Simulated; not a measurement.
Species: Np21+. Configuration: [Xe] 4f14 5d4.

Calculated with a radial shooting solver on a logarithmic mesh with Libxc functionals: scalar-relativistic Kohn-Sham, BLYP, spin-polarised, spherical densities, finite nucleus; open shells are filled with parallel spins first (spin-orbit coupling, left out, can overturn this in heavy ions); Fermi nuclear charge, rms radius 5.7436 fm.

Energy parts (Ry):
| part | energy |
|---|---|
| total | -57189.0769 |
| kinetic | 67523.8750 |
| electron-nucleus | -142478.7540 |
| Hartree | 18694.2658 |
| exchange-correlation | -928.4636 |

Orbitals (lengths in bohr, moments of r in powers of bohr; r(max) is where P^2 peaks; r(90%) holds 90 % of the orbital's charge):
orbital,occ.,eigenvalue (Ry),r(90%),r(max)
1s up,1,-8783.837,0.0249,0.007972
1s down,1,-8783.836,0.0249,0.007972
2s up,1,-1677.808,0.0881,0.04752
2s down,1,-1677.727,0.0881,0.04751
2p up,3,-1395.752,0.0862,0.04070
2p down,3,-1395.682,0.0862,0.04070
3s up,1,-450.7619,0.214,0.1345
3s down,1,-450.7267,0.214,0.1345
3p up,3,-372.6070,0.224,0.1375
3p down,3,-372.5686,0.224,0.1375
3d up,5,-305.7684,0.211,0.1124
3d down,5,-305.7069,0.211,0.1124
4s up,1,-140.5143,0.449,0.2989
4s down,1,-140.4386,0.449,0.2990
4p up,3,-114.8794,0.488,0.3197
4p down,3,-114.8078,0.487,0.3198
4d up,5,-89.44639,0.516,0.3223
4d down,5,-89.36125,0.516,0.3223
4f up,7,-62.68683,0.528,0.2785
4f down,7,-62.59519,0.527,0.2785
5s up,1,-55.84396,0.884,0.6110
5s down,1,-55.46114,0.882,0.6092
5p up,3,-47.29607,0.975,0.6714
5p down,3,-46.86055,0.975,0.6695
5d up,4,-38.11533,1.09,0.7353
5d down,0,-37.66470,1.09,0.7339
6s up,0,-29.55427,1.54,1.126
6s down,0,-29.34317,1.55,1.132
5f up,0,-28.78059,1.25,0.8183
5f down,0,-28.36815,1.27,0.8189
6p up,0,-26.02918,1.69,1.240
6p down,0,-25.90096,1.70,1.249
6d up,0,-22.04149,1.88,1.385
6d down,0,-21.98914,1.89,1.399

The highest occupied level is 5d up at -518.59 eV. The spin density at the nucleus is -101.06 e/bohr^3 (1s -2.77, 2s -24.25, 3s 2.21, 4s 21.06, 5s -97.31). The electron density at the nucleus is 7.469e+06 e/bohr^3 (large components only). For comparison, the ionisation energy in NIST's Atomic Spectra Database is 535 eV (theoretical). In exact Kohn-Sham theory the highest level is minus the ionisation energy; the functional's error, spin-orbit coupling or QED terms that a run lacks, the filling of open shells and the uncertainty of a tabulated value can all part the two. Summed over all electrons, <r^2> = 11.52 bohr^2, which gives a Langevin (diamagnetic) susceptibility term of -9.12 x 10^-6 cm^3/mol.

Run time: the calculation behind this took 0.33 s of wall time on one thread (processor not recorded).
